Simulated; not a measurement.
Program: an electronic-structure code. Geometries: PBE0-D4/def2-TZVP. ΔE: electronic, gas phase. CBS: MP2 limit from def2 TZ/QZ plus the TZ coupled-cluster correction, frozen cores. Functionals use def2-TZVPP. One conformer a species, not always the lowest.

Reaction (redistribution): `CB(S)C[SiH3]` + `NCBCl` → `CB(N)C[SiH3]` + `SCBCl`

| level | ΔE (kJ/mol) |
| --- | --- |
| PBE0-D4 | -59.5 |
| MP2/def2-QZVPP | -64.7 |

(1) What does CCSD(T)/CBS give? (Best estimate.)

Largest T1 diagnostic among the species: 0.012.

Results:

(1) Computed: -64.6 kJ/mol. The listed levels differ from it by 5.1, -0.1 kJ/mol.

In def2-TZVPP, CCSD(T) changes the Hartree–Fock value by +7.6 kJ/mol (the triples alone add +1.9 kJ/mol) and MP2 changes it by +7.5 kJ/mol. The D4 term adds +3.4 kJ/mol with B3LYP and +1.8 kJ/mol with PBE0; it sums over pairs of atoms, weighted by their polarisabilities, and B3LYP, whose exchange is more repulsive, gets the larger term.

B3LYP here is the variant with VWN-RPA as its local correlation; programs differ in this.

CCSD(T)/CBS has its own doubt, a few kJ/mol and more with outer-core shells, so smaller differences from it don't rank the levels.

Wall-clock times of runs on species here (8 to 15 atoms): PBE0-D4/def2-TZVPP single point (4 runs), 2.6 to 5.5 s each; CCSD(T)/def2-TZVPP single point (4 runs), 63 s to 15 min each. They ran on 2 to 4 threads of various Arm Neoverse and Intel Xeon processors. The hosts were shared with other jobs. The program was a development build.
